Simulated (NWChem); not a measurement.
System: InH3SCl2; SMILES of its parts S.[Cl][InH][Cl]

```xyz
7

In     0.3646     0.0016     0.5590
H      0.5046     0.0025     2.2585
Cl     0.6803     1.9492    -0.7616
Cl     0.6951    -1.9433    -0.7615
S     -2.3551    -0.0102    -0.1116
H     -2.0393     0.9753    -0.9863
H     -2.0313    -0.9942    -0.9850
```
Atoms are numbered in this order, from 1.

Program: NWChem. The geometry was optimised at PBE0/def2-SVP. def2 effective core potentials on In; no spin-orbit coupling.

Predict the results for TPSS/def2-SVP. Quantities: highest occupied level (eV); orbital gap (eV); dipole (D).

The highest occupied level (eV) comes out as -7.06, the orbital gap (eV) is 5.18 and the dipole (D) comes out as 3.31.
